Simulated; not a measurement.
`CB(O)[SiH2]O`, relaxed with RKS PBE-D4/def2-SVP from a rough embedded geometry. The force threshold is 0.03 eV/Å; the program also tests the step.

The species carries charge 0 and has multiplicity 1.

Start:

```xyz
12

C     0.076   -1.553    0.636
B     0.192   -0.030    0.642
O     1.087    0.642    1.593
Si   -0.843    1.040   -0.666
O     0.163    1.920   -1.627
H     0.399   -2.026   -0.341
H     0.781   -2.009    1.412
H    -0.919   -1.901    0.856
H     1.930    0.712    1.041
H    -1.774    1.900    0.112
H    -1.710    0.067   -1.436
H     0.618    1.238   -2.222
```

```csv
step,energy (eV),largest force (eV/Å),largest move (Å)
1,-13782.0406,2.248,0.000
2,-13782.4471,1.585,0.172
3,-13782.7411,1.156,0.193
4,-13782.8184,3.466,0.195
5,-13783.1911,1.103,0.200
6,-13783.2602,0.483,0.200
7,-13783.3013,0.298,0.200
8,-13783.3309,0.473,0.195
9,-13783.3592,0.351,0.134
10,-13783.3841,0.556,0.194
11,-13783.3998,0.273,0.090
12,-13783.4172,0.169,0.071
13,-13783.4292,0.150,0.106
14 (rejected),-13783.4200,1.251,0.191
15,-13783.4390,0.059,0.095
16,-13783.4462,0.354,0.097
17,-13783.4582,0.186,0.150
18,-13783.4689,0.204,0.114
19 (rejected),-13783.4345,1.583,0.195
20,-13783.4805,0.180,0.098
21,-13783.4850,0.564,0.098
22,-13783.4917,0.236,0.150
23,-13783.5009,0.089,0.084
24,-13783.5012,0.082,0.024
25,-13783.5013,0.100,0.016
26,-13783.5019,0.006,0.020
```

End:

```xyz
12

C    -0.013   -1.755    1.063
B     0.364   -0.378    0.408
O     1.579    0.191    0.645
Si   -0.743    0.803   -0.844
O     0.447    2.025   -1.013
H    -0.216   -2.512    0.274
H     0.779   -2.147    1.732
H    -0.960   -1.672    1.640
H     1.641    1.046    0.152
H    -2.026    1.381   -0.286
H    -1.108    0.225   -2.196
H     0.256    2.794   -1.576
```

Run time 34 s (4 threads of an Arm Neoverse V1 on a shared host); peak host memory 0.15 GiB.
